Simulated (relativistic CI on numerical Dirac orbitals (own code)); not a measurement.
## Cm85+: computed level list

Computed by Dirac-Coulomb-Breit CI, orbitals from a KLI potential per configuration, model QED, unscaled Slater integrals (own radial code, finite nucleus).

Configurations in the expansion (outside the closed core [Ne]): 3s, 3p, 3d, 4s, 4p, 4d, 4f, 5s, 5p, 5d, 5f, 5g, 6s, 6p, 6d, 7s, 7p. Levels of other configurations are missing.

The lowest level is 3s ²S1/2, with 100 % of that term; Hund's rules for 3s give ²S with J = 1/2, in agreement.

```tsv
No.	Configuration	Term	J	E (Ry)	%	Next component (%)	Landé g	jj configuration (%)
1	3s	²S	1/2	0.000	100		1.966	3s (100)
2	3p	²P°	1/2	18.110	100		0.630	3p1/2 (100)
3	3p	²P°	3/2	116.503	100		1.308	3p3/2 (100)
4	3d	²D	3/2	135.435	100		0.774	3d3/2 (100)
5	3d	²D	5/2	155.944	100		1.177	3d5/2 (100)
6	4s	²S	1/2	459.093	100		1.983	4s (100)
7	4p	²P°	1/2	466.472	100		0.646	4p1/2 (100)
8	4p	²P°	3/2	506.732	100		1.320	4p3/2 (100)
9	4d	²D	3/2	513.893	100		0.786	4d3/2 (100)
10	4d	²D	5/2	522.753	100		1.187	4d5/2 (100)
11	4f	²F°	5/2	526.251	100		0.844	4f5/2 (100)
12	4f	²F°	7/2	530.173	100		1.131	4f7/2 (100)
13	5s	²S	1/2	661.530	100		1.990	5s (100)
14	5p	²P°	1/2	665.194	100		0.654	5p1/2 (100)
15	5p	²P°	3/2	685.371	100		1.325	5p3/2 (100)
16	5d	²D	3/2	688.867	100		0.791	5d3/2 (100)
17	5d	²D	5/2	693.430	100		1.192	5d5/2 (100)
18	5f	²F°	5/2	695.178	100		0.849	5f5/2 (100)
19	5f	²F°	7/2	697.198	100		1.135	5f7/2 (100)
20	5g	²G	7/2	697.431	100		0.881	5g7/2 (100)
21	5g	²G	9/2	698.620	100		1.103	5g9/2 (100)
22	6s	²S	1/2	767.980	100		1.994	6s (100)
23	6p	²P°	1/2	770.052	100		0.658	6p1/2 (100)
24	6p	²P°	3/2	781.546	100		1.328	6p3/2 (100)
25	6d	²D	3/2	783.516	100		0.793	6d3/2 (100)
26	6d	²D	5/2	786.159	100		1.195	6d5/2 (100)
27	7s	²S	1/2	830.687	100		1.996	7s (100)
28	7p	²P°	1/2	831.969	100		0.660	7p1/2 (100)
29	7p	²P°	3/2	839.121	100		1.330	7p3/2 (100)
```

Energies count from the lowest computed level; ° marks odd parity. Filled j subshells are mostly left out of the jj labels.

The mean weight of the leading LS term, summed over parents, in these 29 levels is 100 %, and that of the leading jj configuration (from the same eigenvectors) 100 %.

At this charge energies of transitions that change n are usually good to better than 1 %, and those within a shell (Δn = 0) to a few per cent.

Time and hardware: the run behind this took 1 s of wall time on one thread (processor not recorded).
